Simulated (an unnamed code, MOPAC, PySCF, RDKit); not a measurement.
Two conformers of C4H6S (SMILES C=CSC=C), B3LYP-D3(BJ)/def2-TZVP minima.
Conformer 1 (charge 0, multiplicity 1, Z-matrix in Å and degrees):
```
C
C 1 1.3283
H 2 1.0822 1 120.54
H 2 1.0824 3 117.45 1 179.08
H 1 1.0846 2 121.65 3 -1.85
S 1 1.7550 5 115.00 2 -175.22
C 6 1.7535 1 102.66 5 -40.70
C 7 1.3299 6 128.36 1 -14.71
H 8 1.0812 7 122.70 6 -1.91
H 8 1.0816 9 117.25 7 179.48
H 7 1.0842 8 120.77 9 178.22
```
Conformer 2 (charge 0, multiplicity 1, Z-matrix in Å and degrees):
```
S
C 1 1.7540
C 2 1.3288 1 123.95
H 3 1.0811 2 120.24 1 -179.73
H 3 1.0825 4 117.34 2 -179.95
H 2 1.0839 3 121.12 4 0.05
C 1 1.7540 2 101.71 6 1.37
C 7 1.3288 1 123.95 2 -179.61
H 8 1.0811 7 120.24 1 -179.92
H 8 1.0825 9 117.34 7 -179.98
H 7 1.0839 8 121.12 9 0.00
```

```tsv
level	electronic energy of conformer 2 less that of conformer 1 (kJ/mol)	minus MP2/CBS(cc-pV(T+d)Z, cc-pV(Q+d)Z) + ΔCCSD(T)/cc-pV(T+d)Z	cost
MMFF94	-15.7	-20.4	-
PM3	0.2	-4.5	-
HF/3-21G	6.4	1.7	-
revPBE/def2-TZVPP	-0.2	-4.9	×1
r2SCAN-D4/def2-TZVPP	2.1	-2.6	×1
PBE0-D3(BJ)/def2-TZVPP	3.0	-1.7	×1
BHLYP-D4/def2-TZVPP	4.0	-0.7	×1
B2PLYP-D3(BJ)/def2-TZVPP	4.0	-0.6	×2
MP2/cc-pV(T+d)Z	5.5	0.8	-
MP2/cc-pV(Q+d)Z	5.6	0.9	×3
SCS-MP2/cc-pV(T+d)Z	4.7	0.1	-
SCS-MP2/cc-pV(Q+d)Z	4.9	0.2	-
CCSD/cc-pV(D+d)Z	4.5	-0.2	-
MP2/CBS(cc-pV(T+d)Z, cc-pV(Q+d)Z) + ΔCCSD(T)/cc-pV(T+d)Z	4.7	0.0	×100*
```

 The comparison column counts from a level with limits of its own.

The rows run from -15.7 (MMFF94) to 6.4 kJ/mol (HF/3-21G). From cc-pV(T+d)Z to cc-pV(Q+d)Z MP2 changes by 0.1.

No zero-point or thermal terms.

Frozen-core correlation. CBS: X⁻³ extrapolation of the correlation energy, Hartree–Fock from the larger set. Rows in 3-21G carry no dispersion term and start afresh at each structure. The state that PM3 reach isn't checked.

Programs: unnamed code (Gaussian orbitals); MOPAC for PM3 (differences of heats of formation); PySCF for 3-21G rows, the dispersion terms; RDKit for the force fields. Each number belongs to the level named beside it.

Costs are rough ratios of core time to PBE/def2-TZVPP (about 7 s over the structures, on one shared machine); a dash marks a level with no comparable run of its own. A star marks coupled-cluster runs past 200 virtual orbitals, where the program's memory plan changes under this machine's limit, so their costs aren't comparable with smaller runs.

The unnamed code is a quantum-chemistry and plane-wave program.
